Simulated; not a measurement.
The gradient vanishes at this geometry of CH5AlO.

```xyz
8

C     -1.3600    -0.0214     0.0975
O      0.0287    -0.0380    -0.0144
Al     1.6948     0.0251    -0.1220
H     -1.6723     0.1960     1.1337
H     -1.7820    -1.0006    -0.1854
H     -1.8026     0.7428    -0.5648
H      2.5488    -0.3805     1.1587
H      2.3444     0.4767    -1.5032
```
Charge 0, spin multiplicity 1.

**Question.** Minimum or saddle, according to PBE-D3(BJ)/def2-TZVP, restricted?

**Answer.** First-order saddle, 138i cm⁻¹. Vibrational wavenumbers (cm⁻¹): 138i, 39, 98, 525, 585, 643 (the lowest ones). The lowest imaginary mode moves mainly H4, H6, H8, H7, O2. Stepping along it and relaxing lowers the energy by 9.67 kJ/mol: the bonds are kept (that point against this one: sorted bond angles differing by up to 45°), and the point group is then Cs (minimum). The finite-difference Hessian keeps the D3 coordination weights fixed.
